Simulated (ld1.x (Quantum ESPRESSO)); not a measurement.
# Plane-wave convergence, TM potential for Fr

- Element: Fr
- Generator: ld1.x (Quantum ESPRESSO) 7.5
- Type: norm-conserving Troullier–Martins (Kleinman–Bylander form)
- Functional: PBE
- Relativity: scalar-relativistic
- Frozen core: [Xe] 4f14 5d10
- Valence charge: 9
- Reference configuration: 6s2 6p6 7s1 7p0
- Partial waves: 6s (bound): rc 2.30 bohr; 6p (bound): rc 3.25 bohr; 6d channel at 0.25 Ry: rc 3.40 bohr
- Local potential: the d channel
- Core correction: none

Occupied shells without a wave of their own: 7s. They enter only through the test configuration that unscreens the potential.

The pseudo-atom Hamiltonian at the reference potential is diagonalised in spherical Bessel functions j_l(qr) that vanish at 20 bohr, with q² up to the cutoff. All-electron valence levels (Ry): 6s -2.0914, 7s -0.1594, 6p -0.8972, 7p -0.0445.

**Question.** How do the lowest levels (Ry) of each channel move with the cutoff, and are there ghosts?

**Answer.**

```tsv
cutoff (Ry)	s #1	s #2	p #1	p #2	p #3	d #1	f #1	f #2	Σ f·Δε (mRy)
8	-2.0262	-0.1694	-0.8964	-0.0442	0.0632	-0.0155	0.0777	0.1922	138.4
10	-2.0615	-0.1704	-0.8966	-0.0442	0.0632	-0.0155	0.0777	0.1922	65.4
15	-2.0815	-0.1711	-0.8974	-0.0442	0.0632	-0.0155	0.0777	0.1922	20.2
18	-2.0822	-0.1711	-0.8974	-0.0442	0.0632	-0.0155	0.0777	0.1922	18.8
25	-2.0875	-0.1712	-0.8974	-0.0442	0.0632	-0.0155	0.0777	0.1922	7.9
30	-2.0904	-0.1713	-0.8974	-0.0442	0.0632	-0.0155	0.0777	0.1922	2.1
40	-2.0911	-0.1713	-0.8974	-0.0442	0.0632	-0.0155	0.0777	0.1922	0.8
45	-2.0912	-0.1713	-0.8974	-0.0442	0.0632	-0.0155	0.0777	0.1922	0.5
400	-2.0915	-0.1713	-0.8974	-0.0442	0.0632	-0.0155	0.0777	0.1922	0.0
```

Result: no extra level below or beside the all-electron valence levels (s, p, d, f tested); 10 mRy is reached at 25 Ry and 1 mRy at 35 Ry.

Timing: the calculation behind this took 3.8 s of wall time on one thread (processor not recorded).
